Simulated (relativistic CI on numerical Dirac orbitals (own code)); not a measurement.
## Inner-shell lines of Pa LXXX

Method of calculation: Dirac-Coulomb-Breit CI, orbitals from a KLI potential per configuration, a model potential for QED, valence Slater integrals scaled by 0.9 (own radial code, finite nucleus).

CI space (outside the closed core 1s2 2p6): 2s2 3s2, 2s 3s2 3p, 2s 3s2 4p, 2s2 3s 3p, 2s 3s 3p2, 2s 3s 3p 4p. Levels of other configurations are missing.

The table holds the strongest lines. The upper levels have an inner-shell vacancy. Auger decay, open to those above the ionisation limit, is not computed, and radiative decays to configurations outside the model are missing too. Absolute energies can be off by a few tenths of a per cent, and at this charge the scaling can make term splittings too narrow, so close lines can change order. LS names give the leading component, which can be well under half, for lower levels too. Brackets number the levels in order of energy.

| E (eV) | Upper | Lower | A (s⁻¹) | gA (s⁻¹) |
| --- | --- | --- | --- | --- |
| 17052.4 | 2s 3s 3p2 5P_2 [12] | 2s2 3s 3p 3P°_2 [4] | 4.76e+14 | 2.38e+15 |
| 17053.2 | 2s 3s 3p2 3D_2 [15] | 2s2 3s 3p 1P°_1 [5] | 2.90e+14 | 1.45e+15 |
| 17062.2 | 2s 3s 3p2 5P_1 [8] | 2s2 3s 3p 3P°_1 [3] | 1.06e+15 | 3.18e+15 |
| 17074.1 | 2s 3s 3p2 3D_1 [17] | 2s2 3s 3p 1P°_1 [5] | 9.23e+14 | 2.77e+15 |
| 17075.4 | 2s 3s 3p2 3D_3 [13] | 2s2 3s 3p 3P°_2 [4] | 1.07e+15 | 7.49e+15 |
| 17077.0 | 2s 3s 3p2 3P_1 [14] | 2s2 3s 3p 3P°_2 [4] | 8.82e+14 | 2.65e+15 |
| 17077.3 | 2s 3s2 3p 3P°_1 [6] | 2s2 3s2 1S_0 [1] | 1.10e+15 | 3.29e+15 |
| 17082.4 | 2s 3s 3p2 5P_1 [8] | 2s2 3s 3p 3P°_0 [2] | 5.44e+14 | 1.63e+15 |
| 17095.8 | 2s 3s 3p2 1D_2 [19] | 2s2 3s 3p 1P°_1 [5] | 7.61e+14 | 3.80e+15 |
| 17099.1 | 2s 3s 3p2 3D_2 [15] | 2s2 3s 3p 3P°_2 [4] | 4.73e+14 | 2.37e+15 |
| 17107.8 | 2s 3s 3p2 3P_0 [9] | 2s2 3s 3p 3P°_1 [3] | 1.62e+15 | 1.62e+15 |
| 18083.0 | 2s 3s 3p2 5P_3 [20] | 2s2 3s 3p 3P°_2 [4] | 3.11e+14 | 2.18e+15 |
| 18087.2 | 2s 3s 3p2 3P_1 [14] | 2s2 3s 3p 3P°_0 [2] | 8.58e+14 | 2.57e+15 |
| 18089.2 | 2s 3s 3p2 3D_2 [15] | 2s2 3s 3p 3P°_1 [3] | 1.03e+15 | 5.15e+15 |
| 18103.6 | 2s 3s 3p2 1P_1 [23] | 2s2 3s 3p 1P°_1 [5] | 1.46e+15 | 4.38e+15 |
| 18105.2 | 2s 3s2 3p 1P°_1 [11] | 2s2 3s2 1S_0 [1] | 1.13e+15 | 3.39e+15 |
| 18108.7 | 2s 3s 3p2 3P_0 [16] | 2s2 3s 3p 3P°_1 [3] | 1.09e+15 | 1.09e+15 |
| 18110.1 | 2s 3s 3p2 3D_1 [17] | 2s2 3s 3p 3P°_1 [3] | 8.23e+14 | 2.47e+15 |
| 18110.7 | 2s 3s 3p2 3P_2 [21] | 2s2 3s 3p 3P°_2 [4] | 1.48e+15 | 7.41e+15 |
| 18120.9 | 2s 3s 3p2 3P_2 [24] | 2s2 3s 3p 1P°_1 [5] | 2.69e+14 | 1.35e+15 |
| 18135.4 | 2s 3s 3p2 3S_1 [22] | 2s2 3s 3p 3P°_2 [4] | 7.15e+14 | 2.15e+15 |
| 22348.9 | 2s 3s 3p 4p 3D_2 [30] | 2s2 3s 3p 3P°_1 [3] | 3.98e+14 | 1.99e+15 |
| 22374.2 | 2s 3s 3p 4p 3D_3 [45] | 2s2 3s 3p 3P°_2 [4] | 4.09e+14 | 2.86e+15 |
| 22391.4 | 2s 3s2 4p 3P°_1 [26] | 2s2 3s2 1S_0 [1] | 4.32e+14 | 1.30e+15 |
| 22401.8 | 2s 3s 3p 4p 3D_2 [51] | 2s2 3s 3p 1P°_1 [5] | 3.35e+14 | 1.68e+15 |
| 22773.3 | 2s 3s 3p 4p 3D_2 [39] | 2s2 3s 3p 3P°_1 [3] | 2.87e+14 | 1.44e+15 |
| 22775.1 | 2s 3s 3p 4p 3D_1 [40] | 2s2 3s 3p 3P°_1 [3] | 4.41e+14 | 1.32e+15 |
| 22778.8 | 2s 3s 3p 4p 3D_1 [37] | 2s2 3s 3p 3P°_0 [2] | 4.53e+14 | 1.36e+15 |
| 22784.9 | 2s 3s 3p 4p 3P_2 [53] | 2s2 3s 3p 3P°_2 [4] | 2.61e+14 | 1.31e+15 |
| 22789.9 | 2s 3s 3p 4p 3D_3 [54] | 2s2 3s 3p 3P°_2 [4] | 3.04e+14 | 2.13e+15 |
| 22792.2 | 2s 3s 3p 4p 3D_2 [60] | 2s2 3s 3p 1P°_1 [5] | 2.51e+14 | 1.25e+15 |
| 22794.1 | 2s 3s 3p 4p 3P_1 [55] | 2s2 3s 3p 3P°_2 [4] | 4.82e+14 | 1.45e+15 |
| 22806.7 | 2s 3s2 4p 1P°_1 [35] | 2s2 3s2 1S_0 [1] | 5.29e+14 | 1.59e+15 |
| 22811.9 | 2s 3s 3p 4p 1P_1 [63] | 2s2 3s 3p 1P°_1 [5] | 3.85e+14 | 1.15e+15 |
| 22814.4 | 2s 3s 3p 4p 3D_2 [43] | 2s2 3s 3p 3P°_1 [3] | 2.19e+14 | 1.09e+15 |

Cost: the run behind this took 0.39 s of wall time on one thread (processor not recorded).
